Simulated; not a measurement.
Input:

Input:
```yaml
crystal:
  periodic: [false, false, false]
  atoms:
    - {symbol: Ni, position_ang: [-0.00000000, -0.00000000, -1.23743486]}
    - {symbol: Br, position_ang: [0.00000000, 0.00000000, 0.98994789]}
basis:
  gaussian:
    orbitals: def2-TZVPD
hamiltonian:
  xc: {name: wB97X-V}
magnetization: {spin_polarized: true, initial_magnetization: 1}
output: {forces: true}
```

Q: Which total energy does the run end on?

A: -4082.11930 Eh (wB97X-V/def2-TZVPD). The basis has 105 functions.

The spin state was set by rule; other spins were not relaxed.
